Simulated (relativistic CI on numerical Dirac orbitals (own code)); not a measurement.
**Inner-shell lines of Sr XIII**

Computed by Dirac-Coulomb-Breit CI, KLI orbitals optimised for each configuration, a model potential for QED, unscaled Slater integrals (own radial code, finite nucleus).

CI space (outside the closed core 1s2 2s2 3s2 3p6): 2p⁶3d⁸, 2p⁵3d⁹, 2p⁵3d⁸4s, 2p⁵3d⁸4d. Levels of other configurations are missing.

The table holds the strongest lines. The upper levels have an inner-shell vacancy. Auger decay, open to those above the ionisation limit, is not computed, and radiative decays to configurations outside the model are missing too. Absolute energies can be off by a few tenths of a per cent, and with unscaled integrals term splittings come out 10 to 25 % too wide, so close lines can change order. LS names give the leading component, which can be well under half, for lower levels too. Brackets number the levels in order of energy.

```tsv
E (eV)	Upper	Lower	A (s⁻¹)	gA (s⁻¹)
1813.94	2p⁵3d⁹ ¹P°1 [17]	2p⁶3d⁸ ¹S0 [9]	1.08e+13	3.23e+13
1819.02	2p⁵3d⁹ ¹D°2 [11]	2p⁶3d⁸ ³P2 [4]	1.98e+13	9.92e+13
1821.51	2p⁵3d⁹ ³D°2 [13]	2p⁶3d⁸ ³P2 [7]	1.33e+13	6.64e+13
1821.81	2p⁵3d⁹ ¹D°2 [11]	2p⁶3d⁸ ³F2 [3]	1.13e+13	5.65e+13
1823.00	2p⁵3d⁹ ³F°4 [10]	2p⁶3d⁸ ³F4 [1]	2.10e+13	1.89e+14
1823.16	2p⁵3d⁹ ³P°1 [14]	2p⁶3d⁸ ³P1 [5]	1.70e+13	5.09e+13
1823.56	2p⁵3d⁹ ³D°2 [13]	2p⁶3d⁸ ³P2 [4]	8.56e+12	4.28e+13
1824.03	2p⁵3d⁹ ³P°0 [15]	2p⁶3d⁸ ³P1 [5]	5.11e+13	5.11e+13
1824.38	2p⁵3d⁹ ¹F°3 [16]	2p⁶3d⁸ ¹G4 [8]	4.84e+13	3.39e+14
1825.00	2p⁵3d⁹ ³P°1 [14]	2p⁶3d⁸ ³P2 [4]	1.94e+13	5.81e+13
1826.37	2p⁵3d⁹ ³D°3 [12]	2p⁶3d⁸ ³F4 [1]	4.73e+13	3.31e+14
1827.05	2p⁵3d⁹ ³D°2 [13]	2p⁶3d⁸ ³F3 [2]	3.92e+13	1.96e+14
1830.36	2p⁵3d⁹ ¹P°1 [17]	2p⁶3d⁸ ³F2 [3]	3.65e+13	1.10e+14
1830.93	2p⁵3d⁹ ¹F°3 [16]	2p⁶3d⁸ ³F3 [2]	9.66e+12	6.76e+13
1832.53	2p⁵3d⁹ ¹F°3 [16]	2p⁶3d⁸ ³F4 [1]	8.65e+12	6.06e+13
1880.87	2p⁵3d⁹ ³D°1 [21]	2p⁶3d⁸ ¹S0 [9]	1.22e+13	3.65e+13
1885.72	2p⁵3d⁹ ³F°2 [18]	2p⁶3d⁸ ³P2 [7]	1.23e+13	6.14e+13
1887.33	2p⁵3d⁹ ³P°2 [19]	2p⁶3d⁸ ³P2 [7]	1.30e+13	6.52e+13
1887.55	2p⁵3d⁹ ³P°2 [19]	2p⁶3d⁸ ³P1 [5]	1.78e+13	8.91e+13
1887.70	2p⁵3d⁹ ¹F°3 [20]	2p⁶3d⁸ ¹G4 [8]	3.99e+13	2.79e+14
1890.56	2p⁵3d⁹ ³F°2 [18]	2p⁶3d⁸ ³F2 [3]	1.10e+13	5.52e+13
1892.44	2p⁵3d⁹ ³D°1 [21]	2p⁶3d⁸ ³P2 [7]	2.25e+13	6.76e+13
1892.87	2p⁵3d⁹ ³P°2 [19]	2p⁶3d⁸ ³F3 [2]	1.81e+13	9.05e+13
1894.25	2p⁵3d⁹ ¹F°3 [20]	2p⁶3d⁸ ³F3 [2]	1.41e+13	9.86e+13
1894.49	2p⁵3d⁹ ³D°1 [21]	2p⁶3d⁸ ³P2 [4]	1.08e+13	3.23e+13
1897.28	2p⁵3d⁹ ³D°1 [21]	2p⁶3d⁸ ³F2 [3]	1.44e+13	4.33e+13
2054.68	2p⁵3d⁸4d ¹F°3 [272]	2p⁶3d⁸ ¹G4 [8]	5.97e+12	4.18e+13
2055.63	2p⁵3d⁸4d ³G°5 [160]	2p⁶3d⁸ ³F4 [1]	4.30e+12	4.73e+13
2057.00	2p⁵3d⁸4d ³G°3 [218]	2p⁶3d⁸ ³F2 [3]	7.56e+12	5.29e+13
2058.58	2p⁵3d⁸4d ¹P°1 [357]	2p⁶3d⁸ ¹S0 [9]	1.19e+13	3.58e+13
2059.75	2p⁵3d⁸4d ¹H°5 [327]	2p⁶3d⁸ ¹G4 [8]	4.82e+12	5.30e+13
2060.30	2p⁵3d⁸4d ³H°5 [332]	2p⁶3d⁸ ¹G4 [8]	3.22e+12	3.54e+13
2061.81	2p⁵3d⁸4d ³G°4 [344]	2p⁶3d⁸ ¹G4 [8]	3.56e+12	3.21e+13
2124.28	2p⁵3d⁸4d ¹G°4 [416]	2p⁶3d⁸ ³F4 [1]	4.63e+12	4.16e+13
2124.42	2p⁵3d⁸4d ¹H°5 [475]	2p⁶3d⁸ ¹G4 [8]	5.23e+12	5.76e+13
```

Timing: the run behind this took 0.75 s on one thread (processor not recorded).
